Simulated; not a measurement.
System: trifluoro(methyl)silane, CH3F3Si, charge 0, multiplicity 1. 
Geometry from a B3LYP-D3(BJ)/def2-TZVP optimisation:
```xyz
8

Si     0.0359     0.0000    -0.0011
F      0.6098     1.3926    -0.4934
F      0.5927    -1.1086    -0.9871
F      0.6652    -0.2858     1.4249
C     -1.7960     0.0018     0.0534
H     -2.2085     0.2000    -0.9369
H     -2.1581     0.7710     0.7369
H     -2.1700    -0.9647     0.3943
```
Charge 0, spin multiplicity 1.

Basis-set convergence of Hartree-Fock and CCSD(T) correlation energies (hartree) with the program. Correlated levels leave the core frozen unless marked. No spin-orbit coupling. Non-relativistic.

```csv
basis,functions,E(HF),"E(corr, CCSD(T))"
aug-cc-pV(D+d)Z,151,-627.13986,-0.90380
aug-cc-pV(T+d)Z,308,-627.26142,-1.11887
aug-cc-pV(Q+d)Z,547,-627.29072,-1.19329
```

Extrapolating the two largest sets (X = 3 and 4) as X^-3: E(corr) = (64·(-1.19329) - 27·(-1.11887))/37 = -1.2476 Eh, an estimate of the basis-set limit. The largest set recovers 95.6 % of it, the smallest 72.4 %.
